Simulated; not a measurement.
`F[CH2][AlH][GeH3]` → `F[CH2][AlH2]` + `[GeH2]`  (germylene loss)

Program: an electronic-structure code. Geometries: PBE0-D4/def2-TZVP. ΔE: electronic, gas phase. CBS: MP2 limit from def2 TZ/QZ plus the TZ coupled-cluster correction, frozen cores. For Ge outer-core shells are correlated without core-valence functions, which leaves a few kJ/mol of doubt a bond. Scalar relativity is left out up to krypton. Each species was taken in one conformer, which may not be the lowest.

`F[CH2][AlH][GeH3]`:

Cartesian coordinates in Å:
```
F -0.483 -0.949 1.964
C -1.387 -0.967 0.896
Al -0.649 -0.040 -0.694
Ge 1.614 0.949 -0.558
H -1.631 -2.016 0.682
H -2.322 -0.507 1.242
H -1.567 0.015 -1.992
H 2.030 1.690 -1.844
H 1.717 1.959 0.601
H 2.678 -0.135 -0.297
```

`F[CH2][AlH2]`:

Cartesian coordinates in Å:
```
F -1.138 -1.468 -0.377
C -0.519 -0.248 -0.663
Al 0.667 0.359 0.803
H -1.309 0.486 -0.873
H 0.032 -0.364 -1.606
H 0.843 -0.504 2.119
H 1.425 1.739 0.597
```

`[GeH2]`:

Z-matrix (Å, degrees):
```
Ge
H 1 1.595
H 1 1.594 2 90.6
```

| species | CCSD(T)/CBS(def2) energy (Eh) |
| --- | --- |
| `F[CH2][AlH][GeH3]` | -2459.54849 |
| `F[CH2][AlH2]` | -382.22364 |
| `[GeH2]` | -2077.24753 |

Work out ΔE.

ΔE = (-382.22364) + (-2077.24753) − (-2459.54849) = 0.07732 Eh = +48.5 kcal/mol.

Largest T1 diagnostic among the species: 0.012.

From PBE to PBE0 (25 % exact exchange), in def2-TZVPP and without D4, ΔE moves by +1.8 kcal/mol. The D4 term adds +2.3 kcal/mol with B3LYP and +1.3 kcal/mol with PBE0; it sums over pairs of atoms, weighted by their polarisabilities, and B3LYP, whose exchange is more repulsive, gets the larger term. In def2-TZVPP, CCSD(T) changes the Hartree–Fock value by +9.3 kcal/mol (the triples alone add +1.3 kcal/mol) and MP2 changes it by +12.0 kcal/mol.

B3LYP here is the variant with VWN-RPA as its local correlation; programs differ in this.

Wall-clock times of runs on species here (3 to 10 atoms): PBE0-D4/def2-TZVPP single point (3 runs), 0.55 to 2.2 s each on 2 to 4 threads; PBE0-D4/def2-TZVP relaxation (3 runs), 2.7 to 21 s each on 2 to 4 threads; CCSD(T)/def2-TZVPP single point (3 runs), 1.2 to 97 s each on 2 to 4 threads; PBE0-D4/def2-TZVP vibrational analysis (2 runs), 3 to 45 s each on 2 threads. They ran on Arm Neoverse V1 or Arm Neoverse V2 (where recorded). Some hosts were shared, so the times are rough. The program was a development build.
